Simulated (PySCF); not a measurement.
Compound: C₃H₁₀N₂O₂Si₃.
Bonds: Si1–O2, O2–Si3, Si3–O4, O4–Si5, Si5–N6, N6–C7 (aromatic), C7–C8 (aromatic), C8–N9 (aromatic), N9–C10 (aromatic), N6–C10 (aromatic). Hydrogens: H11, H12, H13 on Si1; H14, H15 on Si3; H16, H17 on Si5; H18 on C7; H19 on C8; H20 on C10.

Definitions: NICS(0) = −σiso at the ring centroid; NICS(1) = −σiso and NICS(1)zz = −σzz at ±1 Å along the ring normal z. Level: GIAO PBE0/pcSseg-1 (PySCF, non-relativistic, gas phase) on the GFN2-xTB geometry, one conformer.

Ring bond lengths (Å), with Mayer bond orders in brackets: N6–C7 1.374 (1.09), C7–C8 1.359 (1.58), C8–N9 1.365 (1.31), N9–C10 1.296 (1.65), C10–N6 1.363 (1.14).

Task: What do the NICS probes read (ppm)?

Result: 
```tsv
ring	type	NICS(0)	NICS(1), two faces	NICS(1)zz, two faces	rms pucker (Å)	centre to ring atoms, mean (Å)
N6–C7–C8–N9–C10	5-membered ring with 2 N; formal bonds all aromatic	-12.3	-11.1 / -11.3	-31.1 / -32.5	0.00	1.15
```

Task: What do they say, and how far can they be read as aromaticity?

Result: 
- N6–C7–C8–N9–C10: mean NICS(1)zz -31.8 ppm, shielded. A hydrogen on Si1, outside the ring, lies 2.01 Å from a NICS(1) probe.

Task: And the bond-length index? Use HOMA with the parameters of Krygowski (1993).

Result: 
- N6–C7–C8–N9–C10: HOMA 0.87; the largest term is that of C7–C8, α(R − Ropt)² = 0.21.

Task: At the second NICS(1) probe listed for ring N6–C7–C8–N9–C10, 1 Å off the ring, what do the in-plane components average?

Result: The isotropic value is a third of the trace: (3 × -11.3 − (-32.5))/2 = -0.7 ppm.

Task: What are the shieldings of the ring atoms and their hydrogens in the same run (means over atoms taken as equivalent)?

Result: 
| atoms | environment | σ isotropic (ppm) |
| --- | --- | --- |
| N6 | pyrrole-type nitrogen | 71.9 |
| C7 | aromatic CH next to a ring nitrogen | 64.6 |
| C8 | aromatic CH next to a ring nitrogen | 47.3 |
| N9 | pyridine-type nitrogen | -43.5 |
| C10 | aromatic CH next to a ring nitrogen | 45.0 |
| H18 | aromatic hydrogen | 24.55 |
| H19 | aromatic hydrogen | 24.08 |
| H20 | aromatic hydrogen | 24.26 |

On one thread, Arm Neoverse V1, shared host, this took 61 s wall. This is the whole shielding run at PBE0/pcSseg-1, SCF included.

Conformer computed: `[SiH3:1][O:2][SiH2:3][O:4][SiH2:5][n:6]1[cH:7][cH:8][n:9][cH:10]1`: Si1–O2–Si3–O4 5°, O2–Si3–O4–Si5 9°, Si3–O4–Si5–N6 40°, O4–Si5–N6–C7 39°.
